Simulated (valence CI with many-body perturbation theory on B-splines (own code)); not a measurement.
Questions on Mt6+

Method: valence CI with perturbative core correlation (CI+MBPT): three valence electrons over a frozen Dirac-Fock core [Rn] 5f14, radial functions for each j: 7 s, 7 p, 8 d, 6 f, 4 g, 1 h, with the one-electron correlation potential Σ1, the two-electron term Σ2, the three-electron term Σ3, Breit, model QED; selected CI, second order for the rest, scaled by the run's own slope (own B-spline code, finite nucleus).

No measured levels were compared; by estimate terms of the open shell hold to 2 to 4 % of their energy, and close levels can change places; different configurations can be misplaced against each other by 1,000 to 8,000 cm⁻¹. Only levels of the ground parity were solved; by the run's estimate the other parity begins above the list, which can be wrong where configurations are misplaced. The start configuration was taken from a lighter ion of the sequence.

Levels are named by their leading jj configuration (3d3/2^4 stands for four electrons in 3d with j = 3/2), which in mixed levels can hold well under half, so a name can repeat and another be missing.

Rates and lifetimes use the calculated energies. Strong lines usually hold to 10 to 20 %, long lifetimes can be off by a factor of two.

(1) What is the ground level?

(2) How well does LS coupling describe the low levels?

(3) What is the ionisation energy?

(4) Name the longest-lived excited levels whose lifetime is computed, and their main decay.

Results:

(1) (6d3/2^3) J=3/2, composition 58 % 6d3 4F + 30 % 6d3 2D + 8 % 6d3 2P, g = 0.639.

(2) Among the lowest 20 levels the leading LS term, summed over configurations, holds 61 % on average. For single configurations the figures are 59 % in LS and 85 % in jj coupling. Terms mix most in the J = 3/2 level at 23915 cm⁻¹, where the leading one holds 38 %.

(3) 80.824 eV.

(4) (6d3/2^2 6d5/2) J=9/2 at 28000 cm⁻¹ lives 20.1 s, mostly by M1 to (6d3/2^2 6d5/2) J=7/2.

Timing: the calculation behind this took 97 s (wall time) on one thread of Arm Neoverse V1. The host was shared with other jobs.
